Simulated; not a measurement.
Ligand exchange: C2H7GaO2 + C2H7NO → C2H7GaO3 + C2H7N

Species: C2H7GaO2 `C[O][GaH][O]C`, singlet; C2H7NO (ethanolamine) `NCCO`, singlet; C2H7GaO3 `C[O][Ga]([OH])[O]C`, singlet; C2H7N `CCN`, singlet. The partners trade H for OH: Ga–H and C–OH bonds give way to Ga–OH and C–H.

Shapes, held fixed at every level: PBE0-D4/def2-TZVP. Flexible molecules stand in one conformer, not always the lowest. Programs: an electronic-structure code. Electronic energies: no zero-point or thermal term.

(1) Estimate ΔE of this reaction.

Results:

(1) The highest level, CCSD(T)/def2-TZVPP, gives ΔE = -132.9 kJ/mol; the levels span -140.9 to -119.6. The column of differences is taken from that level and isn't an error. No measured value is set beside it here. Relativity is left out for Ga. Outer-core shells of Ga are correlated, in sets that cover them unevenly.

```json
{"level": "PBE-D4/def2-TZVPP", "kind": "GGA", "ΔE (kJ/mol)": "-119.6", "less CCSD(T)/def2-TZVPP": "+13.3"}
{"level": "wB97M-V/def2-TZVPP", "kind": "range-separated hybrid", "ΔE (kJ/mol)": "-122.4", "less CCSD(T)/def2-TZVPP": "+10.5"}
{"level": "wB97X-V/def2-TZVPP", "kind": "range-separated hybrid", "ΔE (kJ/mol)": "-123.2", "less CCSD(T)/def2-TZVPP": "+9.7"}
{"level": "B2PLYP/def2-TZVPP", "kind": "double hybrid", "ΔE (kJ/mol)": "-131.5", "less CCSD(T)/def2-TZVPP": "+1.4"}
{"level": "MP2/def2-TZVPP", "kind": "perturbation theory", "ΔE (kJ/mol)": "-140.9", "less CCSD(T)/def2-TZVPP": "-8.0"}
{"level": "CCSD/def2-TZVPP", "kind": "coupled cluster or CI", "ΔE (kJ/mol)": "-132.6", "less CCSD(T)/def2-TZVPP": "+0.3"}
{"level": "CCSD(T)/def2-TZVPP", "kind": "coupled cluster or CI", "ΔE (kJ/mol)": "-132.9", "less CCSD(T)/def2-TZVPP": "0.0"}
```

Time and hardware: 23 timed runs behind this (inputs of 10 to 13 atoms) needed 1.2 s to 5.8 min of wall time each (median 7 s), on 2 to 4 threads of AMD EPYC 7R13 or Arm Neoverse V2 (where recorded), plus one NVIDIA H100 GPU for 6 of the runs. Some hosts and some GPUs were shared, and the program was a development build.
